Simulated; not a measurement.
## Nudged elastic band run: ClH₅Sn

Input:

```yaml
crystal:
  periodic: [false, false, false]
  atoms:
    - { symbol: Sn, position_ang: [0.414026, 0.0, -0.0994] }
    - { symbol: Cl, position_ang: [0.577232, 0.0, 2.269868] }
    - { symbol: H, position_ang: [2.02513, 0.0, -0.667426] }
    - { symbol: H, position_ang: [-0.434106, 1.423803, -0.509374] }
    - { symbol: H, position_ang: [-0.434106, -1.423803, -0.509374] }
    - { symbol: H, position_ang: [-3.110533, 0.0, 1.150393] }
    - { symbol: H, position_ang: [-2.59344, 0.0, 1.683112] }
basis:
  gaussian: { orbitals: def2-mTZVP }
hamiltonian:
  xc: b3lyp
  dispersion: d4
neb:
  order_check: false
  images: 4
  f_tol: 0.05
  max_iterations: 60
  climbing: false
  final_atoms:
    - { symbol: Sn, position_ang: [-0.17817367, 0.0, -0.65745807] }
    - { symbol: Cl, position_ang: [-1.37043815, 0.0, 3.90210473] }
    - { symbol: H, position_ang: [1.49884832, 0.0, -0.32468758] }
    - { symbol: H, position_ang: [-0.62151346, 1.406087, -1.52314557] }
    - { symbol: H, position_ang: [-0.62151346, -1.406087, -1.52314557] }
    - { symbol: H, position_ang: [-1.02678608, 0.0, 0.84135634] }
    - { symbol: H, position_ang: [-1.2362205, 0.0, 2.60277473] }
  initial_path:
    images:
      - { positions_ang: [[0.414026, 0.0, -0.0994], [0.577232, 0.0, 2.269868], [2.02513, 0.0, -0.667426], [-0.434106, 1.423803, -0.509374], [-0.434106, -1.423803, -0.509374], [-3.110533, 0.0, 1.150393], [-2.59344, 0.0, 1.683112]] }
      - { positions_ang: [[0.24970328, 0.0, -0.05825072], [0.34010204, 0.0, 2.46728443], [1.87425011, 0.0, -0.62634747], [-0.58538863, 1.4222018, -0.53822402], [-0.58538863, -1.4222018, -0.53822402], [-2.64112802, 0.0, 0.94366107], [-2.20794716, 0.0, 1.66789973]] }
      - { positions_ang: [[0.08538057, 0.0, -0.01710145], [0.10297208, 0.0, 2.66470086], [1.72337022, 0.0, -0.58526895], [-0.73667126, 1.4206006, -0.56707404], [-0.73667126, -1.4206006, -0.56707404], [-2.17172303, 0.0, 0.73692915], [-1.82245432, 0.0, 1.65268746]] }
      - { positions_ang: [[-0.03305937, 0.0, -0.12871306], [-0.28656195, 0.0, 2.99114821], [1.61811389, 0.0, -0.51672126], [-0.77415275, 1.4170574, -0.76982835], [-0.77415275, -1.4170574, -0.76982835], [-1.75497365, 0.0, 0.67512182], [-1.55101042, 0.0, 1.83662]] }
      - { positions_ang: [[-0.10561652, 0.0, -0.39308557], [-0.82850005, 0.0, 3.44662647], [1.55848111, 0.0, -0.42070442], [-0.6978331, 1.4115722, -1.14648696], [-0.6978331, -1.4115722, -1.14648696], [-1.39087987, 0.0, 0.75823908], [-1.39361546, 0.0, 2.21969737]] }
      - { positions_ang: [[-0.17817367, 0.0, -0.65745807], [-1.37043815, 0.0, 3.90210473], [1.49884832, 0.0, -0.32468758], [-0.62151346, 1.406087, -1.52314557], [-0.62151346, -1.406087, -1.52314557], [-1.02678608, 0.0, 0.84135634], [-1.2362205, 0.0, 2.60277473]] }
```

Run as:

```bash
$ dft run input.yaml --threads 1 --pin off --max-ram 2048MiB --backend cpu --events-out ev --progress --plain --runs-dir out
```

Output, in part (warnings, iteration lines, the closing report on the highest movable image, with atoms numbered from 0):

```
NEB end point (image 0): max|allowed force component| = 1.477e-2 eV/Å (the criterion of neb.relax_end_points is 1.000e-2)
NEB end point (image 5): max|allowed force component| = 2.208e-3 eV/Å (the criterion of neb.relax_end_points is 1.000e-2)
NEB iter   1: max|band force component| = 3.683e0 eV/Å  barrier→ = 3.0693 eV  barrier← = 2.2624 eV  Δτ_max = 0.2000 Å  (152 SCF iters)
NEB iter   2: max|band force component| = 2.136e0 eV/Å  barrier→ = 2.6118 eV  barrier← = 1.8050 eV  Δτ_max = 0.2000 Å  (111 SCF iters)
NEB iter   3: max|band force component| = 1.069e0 eV/Å  barrier→ = 2.2485 eV  barrier← = 1.4417 eV  Δτ_max = 0.2000 Å  (115 SCF iters)
NEB iter   4: max|band force component| = 1.448e0 eV/Å  barrier→ = 1.9073 eV  barrier← = 1.1005 eV  Δτ_max = 0.1021 Å  (113 SCF iters)
NEB iter   5: max|band force component| = 1.302e0 eV/Å  barrier→ = 1.7215 eV  barrier← = 0.9147 eV  Δτ_max = 0.1002 Å  (112 SCF iters)
NEB iter   6: max|band force component| = 6.781e-1 eV/Å  barrier→ = 1.5593 eV  barrier← = 0.7525 eV  Δτ_max = 0.1224 Å  (105 SCF iters)
NEB iter   7: max|band force component| = 1.017e0 eV/Å  barrier→ = 1.5880 eV  barrier← = 0.7811 eV  Δτ_max = 0.0605 Å  (102 SCF iters)
NEB iter   8: max|band force component| = 3.547e-1 eV/Å  barrier→ = 1.6078 eV  barrier← = 0.8009 eV  Δτ_max = 0.0545 Å  (106 SCF iters)
NEB iter   9: max|band force component| = 1.671e-1 eV/Å  barrier→ = 1.6409 eV  barrier← = 0.8340 eV  Δτ_max = 0.0409 Å  (104 SCF iters)
NEB iter  10: max|band force component| = 4.583e-2 eV/Å  barrier→ = 1.6735 eV  barrier← = 0.8667 eV  Δτ_max = 0.0000 Å  (198 SCF iters)
Total energy: -18436.75268654 eV, -677.5381643504 hartree
Atom 0 at    -0.128346    -0.000000    -0.133050 Å, force     0.547624    -0.000000     0.397044 eV/Å
Atom 1 at     0.156114    -0.000000     2.582147 Å, force     0.459365     0.000000    -0.749832 eV/Å
Atom 2 at     1.536788    -0.000000     0.022356 Å, force     0.580909     0.000000    -0.366118 eV/Å
Atom 3 at    -0.762278     1.381540    -0.964197 Å, force     0.000701    -0.081157     0.518037 eV/Å
Atom 4 at    -0.762278    -1.381540    -0.964197 Å, force     0.000701     0.081157     0.518037 eV/Å
Atom 5 at    -1.996119    -0.000000     1.043236 Å, force    -0.663117    -0.000000     0.397240 eV/Å
Atom 6 at    -1.599678    -0.000000     1.731504 Å, force    -0.926182    -0.000000    -0.714409 eV/Å
Dipole moment:    -0.203933     0.000000    -0.836772 e Å
```

It converged. Neighbouring images differ by up to 1.5 eV, so the band resolves the path poorly. No image climbed, so the highest image needn't sit at the top of the path. The orbitals stay closed-shell, which can raise the energy where a bond breaks towards radicals; this wasn't checked here.

Final band (atoms are numbered from 1 in the order of the input):

```csv
image,path coordinate (Å),energy (kJ/mol),Sn1–Cl2 (Å),H6–H7 (Å),Sn1–H6 (Å)
0,0.00,0.0,2.37,0.74,3.74
1,1.04,19.9,2.40,0.74,2.88
2,2.08,161.5,2.73,0.79,2.21
3,3.13,117.3,3.36,1.48,1.77
4,4.17,78.7,4.29,1.84,1.72
5,5.21,77.8,4.71,1.77,1.72
```

Time of the run: 2.1 min on 1 thread of Arm Neoverse V1 (shared host), peak memory 0.15 GiB.
